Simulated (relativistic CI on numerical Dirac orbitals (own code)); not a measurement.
Energy levels of Mc LV

Computed by Dirac-Coulomb-Breit CI, separate exchange-only KLI orbitals for each configuration, model QED, unscaled Slater integrals (own radial code, finite nucleus).

CI space (outside the closed core [Kr]): 4d¹⁰4f¹⁴5s, 4d¹⁰4f¹⁴5p, 4d¹⁰4f¹⁴5d, 4d¹⁰4f¹³5s², 4d¹⁰4f¹⁴5f, 4d¹⁰4f¹⁴5g, 4d¹⁰4f¹³5s5p, 4d⁹4f¹⁴5s², 4d¹⁰4f¹⁴6s, 4d¹⁰4f¹³5s5d, 4d¹⁰4f¹⁴6p, 4d⁹4f¹⁴5s5p, 4d¹⁰4f¹³5s5f, 4d¹⁰4f¹⁴6d, 4d¹⁰4f¹³5s6s, 4d¹⁰4f¹⁴6f, 4d¹⁰4f¹³5s5g. Double excitations out of closed p, d and f shells are left out; levels of such configurations are missing from the list, as are those of other unlisted configurations, and high levels can miss mixing partners.

The lowest level is 4d¹⁰4f¹⁴5s ²S1/2, with 100 % of that term; Hund's rules for 4d¹⁰4f¹⁴5s give ²S with J = 1/2, in agreement.

```tsv
No.	Configuration	Term	J	E (10³ cm⁻¹)	%	jj configuration (%)
1	4d¹⁰4f¹⁴5s	²S	1/2	0.0	100	5s (100)
2	4d¹⁰4f¹⁴5p	²P°	1/2	969.1	100	5p1/2 (100)
3	4d¹⁰4f¹³5s²	²F°	7/2	3419.6	100	4f7/2^7 (100)
4	4d¹⁰4f¹⁴5p	²P°	3/2	3680.1	100	5p3/2 (100)
5	4d¹⁰4f¹³5s²	²F°	5/2	3772.5	100	4f5/2^5 4f7/2^8 (100)
6	4d¹⁰4f¹³5s5p	⁴D	7/2	4281.5	31	4f7/2^7 5s 5p1/2 (100)
7	4d¹⁰4f¹³5s5p	²G	9/2	4351.6	42	4f7/2^7 5s 5p1/2 (100)
8	4d¹⁰4f¹³5s5p	²G	7/2	4354.4	33	4f7/2^7 5s 5p1/2 (100)
9	4d¹⁰4f¹³5s5p	²D	5/2	4355.6	40	4f7/2^7 5s 5p1/2 (100)
10	4d¹⁰4f¹³5s5p	⁴G	5/2	4636.5	55	4f5/2^5 4f7/2^8 5s 5p1/2 (100)
11	4d¹⁰4f¹³5s5p	²G	7/2	4706.5	42	4f5/2^5 4f7/2^8 5s 5p1/2 (100)
12	4d¹⁰4f¹³5s5p	²D	5/2	4713.0	28	4f5/2^5 4f7/2^8 5s 5p1/2 (100)
13	4d¹⁰4f¹³5s5p	⁴F	3/2	4714.9	46	4f5/2^5 4f7/2^8 5s 5p1/2 (100)
14	4d¹⁰4f¹⁴5d	²D	3/2	5141.8	100	5d3/2 (100)
15	4d¹⁰4f¹⁴5d	²D	5/2	5591.6	100	5d5/2 (100)
16	4d¹⁰4f¹³5s5p	⁴G	11/2	7014.3	100	4f7/2^7 5s 5p3/2 (100)
17	4d¹⁰4f¹³5s5p	²D	3/2	7033.5	74	4f7/2^7 5s 5p3/2 (100)
18	4d¹⁰4f¹³5s5p	⁴D	5/2	7038.9	38	4f7/2^7 5s 5p3/2 (100)
19	4d¹⁰4f¹³5s5p	²F	7/2	7047.9	35	4f7/2^7 5s 5p3/2 (100)
20	4d¹⁰4f¹³5s5p	⁴F	9/2	7049.1	55	4f7/2^7 5s 5p3/2 (100)
21	4d¹⁰4f¹³5s5p	²D	5/2	7132.6	66	4f7/2^7 5s 5p3/2 (98)
22	4d¹⁰4f¹³5s5p	²G	9/2	7148.7	71	4f7/2^7 5s 5p3/2 (100)
23	4d¹⁰4f¹³5s5p	²F	7/2	7173.4	67	4f7/2^7 5s 5p3/2 (100)
24	4d¹⁰4f¹⁴5f	²F°	5/2	7353.2	100	5f5/2 (100)
25	4d¹⁰4f¹³5s5p	⁴D	1/2	7353.7	100	4f5/2^5 4f7/2^8 5s 5p3/2 (100)
26	4d¹⁰4f¹³5s5p	⁴D	3/2	7373.3	64	4f5/2^5 4f7/2^8 5s 5p3/2 (100)
27	4d¹⁰4f¹³5s5p	²G	9/2	7384.4	59	4f5/2^5 4f7/2^8 5s 5p3/2 (100)
28	4d¹⁰4f¹³5s5p	⁴F	5/2	7397.0	48	4f5/2^5 4f7/2^8 5s 5p3/2 (100)
29	4d¹⁰4f¹³5s5p	⁴F	7/2	7402.3	32	4f5/2^5 4f7/2^8 5s 5p3/2 (100)
30	4d¹⁰4f¹⁴5f	²F°	7/2	7482.3	100	5f7/2 (100)
```

Energies count from the lowest computed level; ° marks odd parity. Filled j subshells are mostly left out of the jj labels.

The mean weight of the leading LS term, summed over parents, in these 30 levels is 68 %, and that of the leading jj configuration (from the same eigenvectors) 100 %, so jj coupling describes them better and the LS labels are nominal.

At this charge energies of transitions that change n are usually good to better than 1 %, and those within a shell (Δn = 0) to a few per cent.

LS names give the leading component of a level, which can be under half, so a name can repeat, a term be missing and a line seem to break the LS rules.

Cost: the calculation behind this needed 1.3 s on one thread of Arm Neoverse V1. The host was shared with other jobs.
